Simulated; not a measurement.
Reactions of `[OH][GaH][GaH2]`.

Calculated with an electronic-structure code (gas phase, PBE0-D4/def2-TZVP geometries, no zero-point term in ΔE). CCSD(T)/CBS adds triple-zeta CCSD(T) − MP2 to the extrapolated MP2 energy (def2 sets, frozen cores). This one scheme is used for every species. Functionals use def2-TZVPP. B3LYP here is the variant with VWN-RPA as its local correlation; programs differ in this. def2 core potentials past Kr. For Ga, Sb, Se outer-core shells are correlated without core-valence functions, which leaves a few kJ/mol of doubt a bond. Scalar relativity is left out up to krypton. One conformer a species, not always the lowest. Close contacts that the SMILES don't draw, and that count in the energies: Ga···S 2.70 Å in `N[SiH](S)[GaH2]`; H···Ga 2.02 Å in `CB[CH2][SbH][GaH][OH]`; Ga···O 2.21 Å in `OB[NH][GaH2]`.

```csv
reaction,r2SCAN-D4 (kJ/mol),B3LYP-D4 (kJ/mol),CCSD/CBS(def2) (kJ/mol),B2PLYP (kJ/mol)
`[OH][GaH][GaH2]` + `N[SiH2]S` → `N[SiH](S)[GaH2]` + `[OH][GaH2]`,12,25,30,29
`[OH][GaH][GaH2]` + `N[SiH2]F` → `[GaH2][GaH2]` + `N[SiH](O)F`,-45,-41,-44,-39
`[OH][GaH][GaH2]` + CH₃OH → `C[O][GaH][OH]` + `[GaH3]`,-21,-16,-16,-22
`[OH][GaH][GaH2]` + H₂Se → `[OH][GaH][SeH]` + `[GaH3]`,-68,-61,-64,-66
`[OH][GaH][GaH2]` + H₂ → `[GaH2][GaH2]` + H₂O,58,55,49,57
`[OH][GaH][GaH2]` + `CB[CH2][SbH2]` → `CB[CH2][SbH][GaH][OH]` + `[GaH3]`,-58,-45,-51,-45
`[OH][GaH][GaH2]` + `NBO` → `OB[NH][GaH2]` + `[OH][GaH2]`,2,13,3,5
```

(1) Give the CCSD(T)/CBS values in the same order. (Estimate.)

Largest T1 diagnostic: 0.015, for `[OH][GaH2]`.

## Answers

(1) The program gave: 23, -42, -17, -64, 53, -60, 1 kJ/mol.

Wall times of runs on species here (2 to 15 atoms): PBE0-D4/def2-TZVPP single point (18 runs), 0.05 to 11 s each on 2 to 4 threads, plus one NVIDIA H100 GPU for one of the runs; PBE0-D4/def2-TZVP vibrational analysis (16 runs), 0.15 s to 2.4 min each on 2 threads, plus one NVIDIA H100 GPU for 2 of the runs. They ran on various AMD EPYC, Arm Neoverse and Intel Xeon processors (where recorded). Some hosts and some GPUs were shared, and the program was a development build.
